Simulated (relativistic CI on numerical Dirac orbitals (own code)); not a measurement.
## Es³⁺ (5f10) in a crystal field

Calculated by Dirac-Coulomb-Breit CI, orbitals from a KLI potential per configuration, model QED (radiative potential, 1s self-energy scaled to tabulated hydrogen-like ionisation energies), valence Slater integrals scaled by 0.8, one configuration in a parametric crystal field (own radial code).

Field parameters in Wybourne normalisation. The field is a parameter set, without covalency.

S is read from ⟨S²⟩ = S(S + 1).

Levels (cm⁻¹, degeneracy): 0 (1), 0 (1), 658 (1), 666 (2), 694 (1), 777 (2), 778 (1), 844 (1), 857 (2), 935 (1), 1121 (1), 1138 (2).

Task: Which field gives this pattern?
A. D4h, B20 = 5110, B40 = 3570, B44 = -2260, B60 = 1830, B64 = 10 cm⁻¹
B. D4h, B20 = 2020, B40 = -2680, B44 = -3580, B60 = 510, B64 = -1960 cm⁻¹
C. D4h, B20 = 2600, B40 = -2870, B44 = 1420, B60 = -1170, B64 = -1400 cm⁻¹

Result: A. D4h, B20 = 5110, B40 = 3570, B44 = -2260, B60 = 1830, B64 = 10 cm⁻¹, ground level with S = 1.81.
